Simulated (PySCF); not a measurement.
[Cr(NCH)4]3+ holds Cr(III), d3, at total charge +3. The structure is a model geometry with rigid ligands and bond lengths from ionic radii, not a minimum; coordination tetrahedral, point group Td, metal–donor distances 1.92 Å.

```
13

Cr    0.0000    0.0000    0.0000
N     1.1056    1.1056    1.1056
C     1.7696    1.7696    1.7696
H     2.3931    2.3931    2.3931
N    -1.1056   -1.1056    1.1056
C    -1.7696   -1.7696    1.7696
H    -2.3931   -2.3931    2.3931
N    -1.1056    1.1056   -1.1056
C    -1.7696    1.7696   -1.7696
H    -2.3931    2.3931   -2.3931
N     1.1056   -1.1056   -1.1056
C     1.7696   -1.7696   -1.7696
H     2.3931   -2.3931   -2.3931
```

Method (PySCF 2.14, density fitting): CASSCF(3,5) with orbitals averaged over all microstates of the shell, strongly contracted NEVPT2 on the averaged canonical orbitals; basis x2c-TZVPall on the metal, x2c-SVPall elsewhere; spin-free X2C; gas phase; spin-orbit coupling by state interaction with the mean-field operator over all roots.

Problem. What is the ground state?

Solution. 4T1 (S = 3/2, orbital degeneracy 3), with 1.9 electrons in the lower (e-type) set and 1.1 in the upper (t2-type) set, by NEVPT2.

Problem. Where do the spin-allowed transitions within the shell lie?

Solution. By NEVPT2: 4T2 at 8818 cm⁻¹ (1134 nm); 4A2 at 18612 cm⁻¹ (537 nm); 4T1 at 18994 cm⁻¹ (526 nm). The strongest, at 18994 cm⁻¹, has f = 1.1e-03.

Problem. Which is the lowest state of another spin?

Solution. 2E at 6932 cm⁻¹ by NEVPT2; CASSCF alone puts it at 10044 cm⁻¹ above the same ground state.

Problem. What ligand-field parameters describe the result?

Solution. At CASSCF level (the NEVPT2 levels don't fit a ligand-field model well): orbital energies 0, 0, 8331, 8331, 8331 cm⁻¹; 10Dq = 8331 cm⁻¹; B = 973 cm⁻¹; C = 3774 cm⁻¹; B over its free-ion value at the same level 0.842; rms of the fit 363 cm⁻¹; ζ = 243 cm⁻¹ (free ion 278).

Problem. What are the magnetic parameters?

Solution. Degenerate or low-lying orbital states mix with the ground state, so no spin-only Hamiltonian applies. The lowest spin-orbit level is 4-fold; the next lies at 23.1 cm⁻¹. μeff is 3.45 μB at 300 K and 2.04 μB at 10 K; the spin-only value is 3.88 μB.

The geometry is a model, and the complex may not exist in this form. The ground state is orbitally degenerate in this regular structure, which would distort (Jahn–Teller), so its moment is that of the undistorted model. NEVPT2 lifts 4T2 from 7616 to 8818 cm⁻¹; on the d shell alone such lifts tend to overshoot. NEVPT2 on the d shell alone tends to put d–d bands too high for such charged or covalently bound ions.

The job took 15 s on one thread of Arm Neoverse V2 (shared host), with 180 basis functions, launched as `OMP_NUM_THREADS=1 python lf_run.py task.json out`.
